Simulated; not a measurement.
One change: `C[O][In]([CH3])[Cl]` becomes `C[O][In]([CH3])[F]`.

PBE0-D4/def2-TZVP geometries, multiplicity 1. Each molecule was computed in one conformer, which needn't be the lowest.

Elements past krypton have def2 core potentials.

| property | `C[O][In]([CH3])[Cl]` |
| --- | --- |
| HOMO–LUMO gap (B3LYP/def2-TZVPP) / eV | 5.78 |
| LUMO energy (PBE/def2-TZVPP) / eV | -2.11 |
| HOMO energy (PBE/def2-TZVPP) / eV | -6.09 |
| LUMO energy (B3LYP/def2-TZVPP) / eV | -1.55 |
| HOMO–LUMO gap (PBE0/def2-TZVPP) / eV | 6.33 |
| HOMO energy (B3LYP/def2-TZVPP) / eV | -7.33 |

(1) Give the same properties after the change, and the shifts. (Best estimate.)

Answers

(1) The calculation gave: 
| property | `C[O][In]([CH3])[F]` | shift |
| --- | --- | --- |
| HOMO–LUMO gap (B3LYP/def2-TZVPP) / eV | 5.75 | -0.03 |
| LUMO energy (PBE/def2-TZVPP) / eV | -2.11 | 0.00 |
| HOMO energy (PBE/def2-TZVPP) / eV | -6.04 | 0.05 |
| LUMO energy (B3LYP/def2-TZVPP) / eV | -1.56 | -0.01 |
| HOMO–LUMO gap (PBE0/def2-TZVPP) / eV | 6.31 | -0.02 |
| HOMO energy (B3LYP/def2-TZVPP) / eV | -7.31 | 0.02 |

B3LYP here is the variant with VWN-RPA as its local correlation; programs differ in this.

Positive LUMOs are unbound, so they and the gaps depend on the basis.

Wall-clock times of runs on species here (11 atoms): PBE0-D4/def2-TZVPP single point (2 runs), 3.1 to 3.3 s each; PBE0-D4/def2-TZVP relaxation (2 runs), 54 s to 2.4 min each; PBE0-D4/def2-TZVP vibrational analysis, 2.9 min. They ran on 4 threads of Arm Neoverse V2. The hosts were shared, so the times are rough. The program was a development build.
